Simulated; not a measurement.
`C=[CH][GeH2][OH]` and `C=[CH][GeH2][SiH3]` differ in one atom or group.

PBE0-D4/def2-TZVP geometries, multiplicity 1. Each molecule was computed in one conformer, which needn't be the lowest.

Scalar relativity is left out up to krypton.

| property | `C=[CH][GeH2][OH]` |
| --- | --- |
| HOMO–LUMO gap (ωB97M-V/def2-TZVPP) / eV | 11.92 |
| HOMO–LUMO gap (B3LYP/def2-TZVPP) / eV | 7.13 |
| LUMO energy (PBE/def2-TZVPP) / eV | -1.41 |
| HOMO energy (PBE0/def2-TZVPP) / eV | -8.00 |
| LUMO energy (ωB97M-V/def2-TZVPP) / eV | 1.68 |
| LUMO energy (B3LYP/def2-TZVPP) / eV | -0.64 |

Q: What does the change do to each property? (Estimate.)

A: The calculation gave: 
| property | `C=[CH][GeH2][SiH3]` | shift |
| --- | --- | --- |
| HOMO–LUMO gap (ωB97M-V/def2-TZVPP) / eV | 11.22 | -0.70 |
| HOMO–LUMO gap (B3LYP/def2-TZVPP) / eV | 6.71 | -0.42 |
| LUMO energy (PBE/def2-TZVPP) / eV | -1.43 | -0.02 |
| HOMO energy (PBE0/def2-TZVPP) / eV | -7.58 | 0.42 |
| LUMO energy (ωB97M-V/def2-TZVPP) / eV | 1.56 | -0.12 |
| LUMO energy (B3LYP/def2-TZVPP) / eV | -0.66 | -0.02 |

B3LYP here is the variant with VWN-RPA as its local correlation; programs differ in this.

Positive LUMOs are unbound, so they and the gaps depend on the basis.

Wall-clock times of runs on species here (10 to 12 atoms): PBE0-D4/def2-TZVPP single point (2 runs), 2.3 to 3.3 s each; wB97M-V/def2-TZVPP single point (2 runs), 8.5 to 11 s each; PBE0-D4/def2-TZVP relaxation (2 runs), 21 to 77 s each. They ran on 4 threads of Arm Neoverse V2 or Intel Xeon Platinum 8259CL. The hosts were shared with other jobs. The program was a development build.
